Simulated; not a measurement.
Results of a calculation; reference values are marked as such.
Fl IX, 106 electrons, occupied as [Rn] 5f14 6d6 (not the ground configuration).

Code: a radial shooting solver on a logarithmic mesh with Libxc functionals. Model: scalar-relativistic Kohn-Sham, BLYP, spin-polarised, spherical densities, finite nucleus; open shells are filled with parallel spins first (spin-orbit coupling, left out, can overturn this in heavy ions); Fermi nuclear charge, rms radius 6.1 fm (estimated from 0.836 A^(1/3) + 0.57 fm).

Energy parts (hartree):
| part | energy |
|---|---|
| total | -49216.4345 |
| kinetic | 66214.3338 |
| electron-nucleus | -131692.3338 |
| Hartree | 16965.7874 |
| exchange-correlation | -704.2219 |

Orbitals (lengths in bohr, moments of r in powers of bohr):
orbital  occ.  eigenvalue (hartree)      <r^2>
1s down     1             -7421.617  0.0001318
1s up       1             -7421.617  0.0001318
2s up       1             -1527.902   0.001910
2s down     1             -1527.893   0.001910
2p up       3             -1133.586   0.002034
2p down     3             -1133.578   0.002034
3s up       1             -414.3174    0.01249
3s down     1             -414.3134    0.01249
3p up       3             -309.4116    0.01526
3p down     3             -309.4077    0.01526
3d up       5             -248.1014    0.01310
3d down     5             -248.0947    0.01310
4s up       1             -122.3277    0.05574
4s down     1             -122.3198    0.05575
4p up       3             -88.41576    0.07157
4p down     3             -88.40899    0.07157
4d up       5             -65.11267    0.07731
4d down     5             -65.10459    0.07730
4f up       7             -43.80813    0.06953
4f down     7             -43.80032    0.06952
5s up       1             -35.29786     0.2134
5s down     1             -35.28014     0.2134
5p up       3             -23.94854     0.2894
5p down     3             -23.93277     0.2894
5d up       5             -15.39539     0.3693
5d down     5             -15.37966     0.3688
6s up       1              -9.93622     0.8557
6s down     1              -9.87955     0.8483
5f up       7              -7.60720     0.5175
5f down     7              -7.58163     0.5133
6p up       3              -6.74814      1.289
6p down     3              -6.64927      1.279
6d up       5              -4.32103      2.032
6d down     1              -4.20325      2.049

The highest occupied level is 6d down at -114.38 eV. The electron density at the nucleus is 4.889e+07 e/bohr^3 (large components only). Summed over all electrons, <r^2> = 37.24 bohr^2, which gives a Langevin (diamagnetic) susceptibility term of -29.5 x 10^-6 cm^3/mol. Spin moment in Bohr magnetons: 4. The spin density at the nucleus is -272.4 e/bohr^3 (1s -2.6, 2s -26.8, 3s 11.3, 4s 16.9, 5s -3.6, 6s -267.5).

Run time: the run behind this took 0.28 s of wall time on one thread (processor not recorded).
